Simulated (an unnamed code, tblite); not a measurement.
Series LaX3: gap (eV) at several levels, gas phase, relaxed structures; the unnamed code, xTB through tblite. Core potentials for La in the def2 sets, no spin–orbit coupling. Singlets are spin-restricted. Names give formal oxidation states. The structures are stationary points that may keep the symmetry of their start.

```json
{"species": "LaBr3", "state": "singlet", "geometry": "PBE0-D4/def2-SVP", "GFN1-xTB": "0.95", "PBE-D4/def2-SVP": "3.46", "PBE-D4/def2-TZVP": "3.54", "r2SCAN-D4/def2-TZVP": "4.21", "PBE0-D4/def2-TZVP": "5.45"}
{"species": "LaF3", "state": "singlet", "geometry": "PBE0-D4/def2-TZVP", "GFN1-xTB": "1.24", "PBE-D4/def2-SVP": "5.03", "PBE-D4/def2-TZVP": "5.23", "r2SCAN-D4/def2-TZVP": "6.15", "PBE0-D4/def2-TZVP": "7.75"}
{"species": "LaCl3", "state": "singlet", "geometry": "PBE-D4/def2-SVP", "GFN1-xTB": "1.59", "PBE-D4/def2-SVP": "3.94", "PBE-D4/def2-TZVP": "4.06", "r2SCAN-D4/def2-TZVP": "4.79", "PBE0-D4/def2-TZVP": "6.08"}
{"species": "La(NH2)3 (LaN3H6)", "state": "singlet", "geometry": "r2SCAN-D4/def2-SVP", "GFN1-xTB": "0.27", "PBE-D4/def2-SVP": "2.76", "PBE-D4/def2-TZVP": "2.92", "r2SCAN-D4/def2-TZVP": "3.59", "PBE0-D4/def2-TZVP": "4.81"}
{"species": "LaMe3 (C3H9La)", "state": "singlet", "geometry": "PBE0-D4/def2-SVP", "GFN1-xTB": "0.70", "PBE-D4/def2-SVP": "2.73", "PBE-D4/def2-TZVP": "2.74", "r2SCAN-D4/def2-TZVP": "3.31", "PBE0-D4/def2-TZVP": "4.48"}
{"species": "La(N(SiH3)2)3 (LaSi6N3H18)", "state": "singlet", "geometry": "PBE-D4/def2-SVP", "GFN1-xTB": "0.90", "PBE-D4/def2-SVP": "3.67", "PBE-D4/def2-TZVP": "3.70", "r2SCAN-D4/def2-TZVP": "4.20", "PBE0-D4/def2-TZVP": "5.67"}
{"species": "La(NMe2)3 (C6H18LaN3)", "state": "singlet", "geometry": "PBE-D4/def2-SVP", "GFN1-xTB": "0.22", "PBE-D4/def2-SVP": "2.21", "PBE-D4/def2-TZVP": "2.26", "r2SCAN-D4/def2-TZVP": "2.80", "PBE0-D4/def2-TZVP": "4.00"}
```

Q: Estimate the column for GFN2-xTB.

A: LaBr3 0.86; LaF3 2.56; LaCl3 1.24; La(NH2)3 (LaN3H6) 0.69; LaMe3 (C3H9La) 0.89; La(N(SiH3)2)3 (LaSi6N3H18) 1.29; La(NMe2)3 (C6H18LaN3) 0.41.

Over the 7 species that have every level, the mean is 0.84 at GFN1-xTB, 1.13 at GFN2-xTB, 3.40 at PBE-D4/def2-SVP, 3.49 at PBE-D4/def2-TZVP, 4.15 at r2SCAN-D4/def2-TZVP, 5.46 at PBE0-D4/def2-TZVP. Orbital gaps grow with the share of exact exchange and aren't one observable across functionals.

Cost: PBE0-D4/def2-TZVP relaxation in the unnamed code (4 atoms), 5.5 s on 4 threads; r2SCAN-D4/def2-TZVP single point in the unnamed code (18 runs, 4 to 28 atoms), 2.4 to 50 s each on 2 to 4 threads, plus one NVIDIA H100 GPU for 2 of the runs; r2SCAN-D4/def2-SVP relaxation in the unnamed code (10 atoms), 47 s on 4 threads. The times give a sense of scale, and aren't a controlled comparison. The hosts and some GPUs were shared, so the times are rough. The unnamed code was a development build.
